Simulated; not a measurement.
Ar V, configuration [Ne] 3s2 4s2 (not the ground configuration).

All-electron calculation, scalar-relativistic Kohn-Sham, r2SCAN, spin-polarised, spherical densities, finite nucleus; meta-GGA in the generalised Kohn-Sham scheme; Fermi nuclear charge, rms radius 3.4274 fm. Program: a radial shooting solver on a logarithmic mesh with Libxc functionals.

Energy parts (Ry):
| part | energy |
|---|---|
| total | -1042.54084 |
| kinetic | 1048.37736 |
| electron-nucleus | -2404.09279 |
| Hartree | 369.84628 |
| exchange-correlation | -56.67169 |

Orbitals (lengths in bohr, moments of r in powers of bohr; <r^-3> diverges for s and p1/2; r(max) is where P^2 peaks):
| orbital | occ. | eigenvalue (Ry) | r(max) | <r^-3> | <r> | <r^2> |
|---|---|---|---|---|---|---|
| 1s | 2 | -237.3690 | 0.05607 | - | 0.08571 | 0.009886 |
| 2s | 2 | -28.74187 | 0.3371 | - | 0.4102 | 0.1994 |
| 2p | 6 | -23.68160 | 0.2798 | 128.8 | 0.3729 | 0.1723 |
| 3s | 2 | -6.91962 | 1.080 | - | 1.204 | 1.652 |
| 3p | 0 | -5.63929 | 1.117 | 17.90 | 1.268 | 1.860 |
| 3d | 0 | -3.83728 | 1.101 | 1.552 | 1.362 | 2.196 |
| 4s | 2 | -2.70542 | 2.559 | - | 2.669 | 7.954 |

The highest occupied level is 4s at -36.809 eV. The configuration is held as typed, so some empty levels lie below it. The density falls to 0.001 e/bohr^3 at r = 4.09 bohr. The electron density at the nucleus is 4380 e/bohr^3 (large components only).

Time and hardware: the calculation behind this took 0.18 s of wall time on one thread of Arm Neoverse N1. The host was shared with other jobs.
